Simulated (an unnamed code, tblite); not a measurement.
Breaking a bond: Cr(Cp)2, C10H10Cr, triplet. The C2–H21 bond (C2 also carries C, C, Cr; H21 carries nothing else) is varied alone, starting from the PBE0/def2-SVP optimised geometry.

Computed with: GFN2-xTB, 300 K electronic temperature (tblite); UKS-PBE0 = unnamed code with unrestricted PBE0/def2-SVP.

Energies relative to the lowest point of each curve near equilibrium, in kcal/mol:

| R / Å | GFN2-xTB |
|---|---|
| 0.89 | 21.1 |
| 0.95 | 8.5 |
| 1.03 | 1.0 |
| 1.09 | 0.0 |
| 1.13 | 0.8 |
| 1.25 | 7.8 |
| 1.32 | 13.6 |
| 1.57 | 37.8 |
| 1.80 | 59.8 |
| 2.27 | 92.8 |
| 2.65 | 108.1 |
| 3.20 | 118.5 |

Problem. Estimate the UKS-PBE0 values at these points.

Solution. 0.89: 24.9; 0.95: 10.7; 1.03: 1.6; 1.09: 0.0; 1.13: 0.6; 1.25: 8.1; 1.32: 14.8; 1.57: 44.1; 1.80: 70.8; 2.27: 101.1; 2.65: 104.8; 3.20: 106.7 (kcal/mol).

The unrestricted solution behind UKS-PBE0 changes between 2.02 and 2.27 Å, which can leave a kink. The unrestricted determinant behind UKS-PBE0 is spin-contaminated at 2.02 to 3.20 Å (<S²> up to 3.1, against 2.00 for a pure triplet).
